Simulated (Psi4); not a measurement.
Cl4Zr (SMILES [Cl][Zr]([Cl])([Cl])[Cl]), singlet, geometry from GFN2-xTB (such geometries of metal compounds can be far from the true shape) (all electrons, no relativity); WB97X/3-21G (Psi4).

Starting point, a job that works:

The Psi4 input:
```
memory 2 GB

molecule mol {
0 1
Zr
Cl 1 2.251427
Cl 1 2.251427 2 109.471221
Cl 1 2.251427 2 109.471221 3 120.000000
Cl 1 2.251427 2 109.471221 4 120.000000
}

set basis 3-21g
set reference rks
set scf_type pk

energy('wb97x')
print_variables()
```

It converges to -5356.54170 Eh.

Edit:
```diff
 set scf_type pk
+set docc [55, 1]
```

Q: Predict the outcome of the edited job.

A: docc doesn't fit the electrons and irreps. The program stops before any SCF cycle: `Fatal Error: Got 56 alpha electrons, expected 54.`.

Edit:
```diff
 Cl 1 2.251427 2 109.471221 3 120.000000
-Cl 1 2.251427 2 109.471221 4 120.000000
+Cl 1 2.251427 2 1.910633 4 120.000000
 }
```

Q: Predict the outcome of the edited job.

A: The angle in row 5 of the Z-matrix is in radians. The program stops before any SCF cycle: `qcelemental.exceptions.ValidationError: Following atoms are too close: [(1, np.int64(4), np.float64(0.07507448979202146))]`.

Edit:
```diff
 Cl 1 2.251427 2 109.471221 3 120.000000
-Cl 1 2.251427 2 109.471221 4 120.000000
+Cl 1 109.471221 2 2.251427 4 120.000000
 }
```

Q: What happens when this is run?

A: Distance and angle are swapped in row 5. The run doesn't converge: `Could not converge SCF iterations in 100 iterations.`.

Edit:
```diff
 molecule mol {
-0 1
+0 3
 Zr
 set basis 3-21g
-set reference rks
+set reference uks
 set scf_type pk
```

Q: What does the program do after this edit?

A: The multiplicity was typed as 3. The run ends without an error, but with the wrong result: -5356.34057 Eh against -5356.54170 Eh for the correct input (126.2 kcal/mol).
